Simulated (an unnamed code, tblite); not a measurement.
Cost and result up the ladder for BCl2Ph (C6H5BCl2) (14 atoms). Charge 0, multiplicity 1. Geometry: PBE-D4/def2-SVP.

Cartesian coordinates in Å:
```
B -2.024 1.206 0.389
Cl -2.574 1.584 2.027
Cl -3.040 1.762 -0.949
C -0.709 0.422 0.136
C 0.098 -0.019 1.216
C 1.284 -0.726 0.990
C 1.692 -1.008 -0.325
C 0.910 -0.581 -1.411
C -0.277 0.126 -1.181
H -0.222 0.202 2.246
H 1.897 -1.061 1.841
H 2.626 -1.564 -0.504
H 1.229 -0.802 -2.441
H -0.890 0.460 -2.032
```

The unnamed code on 2 threads of AMD EPYC 7R13 on a shared host and a share (18 GiB) of an NVIDIA H100 80GB HBM3; xTB runs through tblite. Times are rough, summed over both states, and most runs start from the orbitals of an earlier one. PBE0-D4/def2-TZVP serves as the yardstick here, not as an exact answer. The other state is a triplet.

The xTB rows come from tblite.

xTB has no spin-polarisation term.

| level | functions | wall time | vertical triplet (eV) | difference from PBE0-D4/def2-TZVP (eV) |
| --- | --- | --- | --- | --- |
| GFN2-xTB | 51 | - | 3.47 | -0.08 |
| GFN1-xTB | 56 | - | 3.79 | 0.23 |
| PBE-D4/def2-TZVP (with forces) | 321 | 17 s | 3.53 | -0.02 |
| r2SCAN-D4/def2-TZVP | 321 | 17 s | 3.44 | -0.12 |
| PBE0-D4/def2-TZVP | 321 | 30 s | 3.56 | 0.00 |
